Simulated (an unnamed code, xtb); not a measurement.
One start relaxed at several levels (xtb for GFN2-xTB, else the unnamed code in def2-TZVP; the unnamed code runs unrestricted): Al(OSiH3)2, ligands placed rigidly round Al1: linear.

```xyz
11

Al     0.0155     0.0328    -0.0348
O      0.5360     1.1361     1.1265
Si     1.0332     2.1787     2.2904
H      2.1911     2.8910     1.7493
H      1.3811     1.3572     3.4455
H     -0.0897     3.0755     2.5642
O     -0.5068    -1.0744    -1.2002
Si    -1.0399    -2.1885    -2.2786
H     -0.2663    -3.4041    -2.0360
H     -0.7872    -1.6310    -3.6067
H     -2.4671    -2.3733    -2.0198
```
Charge 0, spin multiplicity 2.

Bonds are judged by distance (1.2 times the sum of covalent radii, 1.32 for bridging hydrogen, 1.5 where pieces are held stiffly; atoms across a flat four-ring of two O, N, S or halogen bridges, and doubly bridged s-block atoms, are not joined).

The multiplicity alone is fixed; the levels may sit in different spatial states.

```tsv
level	first stationary point	lowering from it (kcal/mol)	final structure	point group	Al–O bonds (Å)	O–Si bonds (Å)	Si–H bonds (Å)	lowest mode (cm⁻¹)	rough cost (core-s, shared machine)
GFN2-xTB	not proven a minimum (small imaginary modes left: 12i, 11i, 7i cm⁻¹)	0.0	same bonds, linear	C2 (near D3)	1.691	1.641	1.463	12i	-
PBE	very flat minimum (lowest mode 15 cm⁻¹; its symmetry is not resolved)	0.0	same bonds, bent, 120°	not resolved	1.700 to 1.701	1.646	1.496 to 1.498	15	1000
PBE0	very flat minimum (lowest mode 18 cm⁻¹; its symmetry is not resolved)	0.0	same bonds, bent, 120°	not resolved	___	___	___	18	2000
```

**Question.** Estimate the withheld PBE0 entries.

**Answer.** 
- PBE0, Al–O bonds (Å): 1.682
- PBE0, O–Si bonds (Å): 1.627
- PBE0, Si–H bonds (Å): 1.487 to 1.488

GFN2-xTB: This xTB method has no spin polarisation; the multiplicity only sets the occupations.
PBE, PBE0: At the end point <S²> = 0.75.
